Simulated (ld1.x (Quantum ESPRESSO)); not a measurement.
# hydrogen: excitation energies, all-electron against ultrasoft

* Element: H
* Generator: ld1.x (Quantum ESPRESSO) 7.5
* Type: ultrasoft
* Functional: LDA (PZ)
* Relativity: non-relativistic
* Frozen core: none
* Valence charge: 1
* Reference configuration: 1s0.5 (charge +0.5)
* Partial waves: 1s (bound): rcut 0.55, rcutus 0.70 bohr; 1s channel at 0.85 Ry: rcut 0.55, rcutus 0.70 bohr
* Local potential: all-electron potential smoothed inside 0.55 bohr (lloc = -1)
* Core correction: none
* Augmentation charge: built from norm-conserving waves at rcut, not smoothed further

Energies are relative to the spin-unpolarised reference configuration 1s0.5; without spin polarisation the order of configurations can differ from experiment. Spin-polarised rows fill each open shell by Hund’s rule, majority spin first.

```json
{"valence configuration": "1s1", "charge": "0", "ΔE all-electron (eV)": "-4.645", "error AE − PS (meV)": "0.0"}
{"valence configuration": "1s0.5 (spin-polarised)", "charge": "+0.5", "ΔE all-electron (eV)": "-0.387", "error AE − PS (meV)": "-0.1"}
{"valence configuration": "1s1 (spin-polarised)", "charge": "0", "ΔE all-electron (eV)": "-5.542", "error AE − PS (meV)": "-0.1"}
```

Levels in the configuration 1s0.5 (spin-polarised):

| level | all-electron (eV) | pseudo (eV) |
| --- | --- | --- |
| 1s up | -13.350 | -13.350 |

The run behind this took 0.24 s of wall time on one thread (processor not recorded).
